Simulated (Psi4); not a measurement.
The aim was a calculation of H₄Al, charge -1, singlet, geometry from GFN2-xTB (such geometries of metal compounds can be far from the true shape) (a gas-phase anion) with MP2/6-31G** (Psi4).

Psi4 was given this input:
```
memory 2 GB

molecule mol {
-1 1
  Al    0.000000    0.000000    0.000000
  H     1.189264   -0.207851    1.091787
  H    -1.184882    0.904432    0.653920
  H    -0.599867   -1.450317   -0.431617
  H     0.595484    0.753737   -1.314090
units bohr
}

set basis 6-31g**
set reference rhf

energy('mp2')
print_variables()
```

What the program printed (banner, timings and long lists left out):

```
    SCF Algorithm Type (re)set to DF.

   => Loading Basis Set <=

    Name: 6-31G**
    Role: ORBITAL
    Keyword: BASIS

         ---------------------------------------------------------
                                   SCF
               by Justin Turney, Rob Parrish, Andy Simmonett
                          and Daniel G. A. Smith
                              RHF Reference
         ---------------------------------------------------------

  ==> Geometry <==

    Molecular point group: c1
    Full point group: C1

    Geometry (in Bohr), charge = -1, multiplicity = 1:

       Center              X                  Y                   Z               Mass
    ------------   -----------------  -----------------  -----------------  -----------------
         AL           0.000000032497    -0.000000032497     0.000000000000    26.981538530000
         H            1.189264032497    -0.207851032497     1.091787000000     1.007825032230
         H           -1.184881967503     0.904431967503     0.653920000000     1.007825032230
         H           -0.599866967503    -1.450317032497    -0.431617000000     1.007825032230
         H            0.595484032497     0.753736967503    -1.314090000000     1.007825032230

  Running in c1 symmetry.

  Rotational constants: A =      8.45411  B =      8.45411  C =      8.45411 [cm^-1]
  Rotational constants: A = 253447.86586  B = 253447.84035  C = 253447.70620 [MHz]
  Nuclear repulsion =   34.203298568926378

  Charge       = -1
  Multiplicity = 1
  Electrons    = 18
  Nalpha       = 9
  Nbeta        = 9

  ==> Algorithm <==

  SCF Algorithm Type is DF.
  DIIS enabled.
  MOM disabled.
  Fractional occupation disabled.
  Guess Type is SAD.
  Energy threshold   = 1.00e-08
  Density threshold  = 1.00e-08
  Integral threshold = 1.00e-12

  ==> Primary Basis <==

  Basis Set: 6-31G**
    Blend: 6-31G**
    Number of shells: 20
    Number of basis functions: 39
    Number of Cartesian functions: 39
    Spherical Harmonics?: false
    Max angular momentum: 2

   => Loading Basis Set <=

    Name: (6-31G** AUX)
    Role: JKFIT
    Keyword: DF_BASIS_SCF

  ==> Integral Setup <==

  SCF_SUBTYPE=INCORE selected. In-core MEM_DF algorithm will be used.
  Using in-core AOs.

  ==> MemDFJK: Density-Fitted J/K Matrices <==

    J tasked:                   Yes
    K tasked:                   Yes
    wK tasked:                   No
    Algorithm:                 Core
    Schwarz Cutoff:           1E-12
[...]
  @DF-RHF Final Energy:  -242.41126486587743
    Total Energy =                       -242.4112648658774276
[...]

  //>>>>>>>>>>>>>>>>>>>>>>>>>>>>>>>>>>>//
  //               DFMP2               //
  //<<<<<<<<<<<<<<<<<<<<<<<<<<<<<<<<<<<//

   => Loading Basis Set <=

    Name: (6-31G** AUX)
    Role: RIFIT
    Keyword: DF_BASIS_MP2

	 --------------------------------------------------------
	                          DF-MP2
	      2nd-Order Density-Fitted Moller-Plesset Theory

	        Rob Parrish, Justin Turney, Andy Simmonett,
	           Ed Hohenstein, and C. David Sherrill
	 --------------------------------------------------------

   => Auxiliary Basis Set <=

  Basis Set: (6-31G** AUX)
    Blend: CC-PVDZ-RI
    Number of shells: 48
    Number of basis functions: 132
    Number of Cartesian functions: 150
    Spherical Harmonics?: true
    Max angular momentum: 3

	 --------------------------------------------------------
	                 NBF =    39, NAUX =   132
	 --------------------------------------------------------
	   CLASS    FOCC     OCC    AOCC    AVIR     VIR    FVIR
	   PAIRS       0       9       9      30      30       0
	 --------------------------------------------------------

	-----------------------------------------------------------
	 ==================> DF-MP2 Energies <====================
	-----------------------------------------------------------
	 Reference Energy          =    -242.4112648658774276 [Eh]
	 Singles Energy            =      -0.0000000000000000 [Eh]
	 Same-Spin Energy          =      -0.0245489840963260 [Eh]
	 Opposite-Spin Energy      =      -0.1332541051392354 [Eh]
	 Correlation Energy        =      -0.1578030892355614 [Eh]
	 Total Energy              =    -242.5690679551129847 [Eh]
	-----------------------------------------------------------
	 ================> DF-SCS-MP2 Energies <==================
	-----------------------------------------------------------
	 SCS Same-Spin Scale       =       0.3333333333333333 [-]
	 SCS Opposite-Spin Scale   =       1.2000000000000000 [-]
	 SCS Same-Spin Energy      =      -0.0081829946987753 [Eh]
	 SCS Opposite-Spin Energy  =      -0.1599049261670825 [Eh]
	 SCS Correlation Energy    =      -0.1680879208658578 [Eh]
	 SCS Total Energy          =    -242.5793527867432715 [Eh]
	-----------------------------------------------------------

  Variable Map:
  ----------------------------------------------------------------------------
[...]
  Array Variable Map:
  ----------------------------------------------------------------------------
[...]
[...]
```

Problem. What went wrong, and how is it mended?

Solution. Units bohr was typed over coordinates in ångström. The run ends without an error, but with the wrong result: -242.56907 Eh against -244.31952 Eh for the correct input (1098.4 kcal/mol). Signs: nuclear repulsion 34.20 Eh in place of 18.10 Eh; MP2 correlation energy -0.1578 Eh in place of -0.1038 Eh. Mend: drop the line.
```diff
-units bohr
 }
```
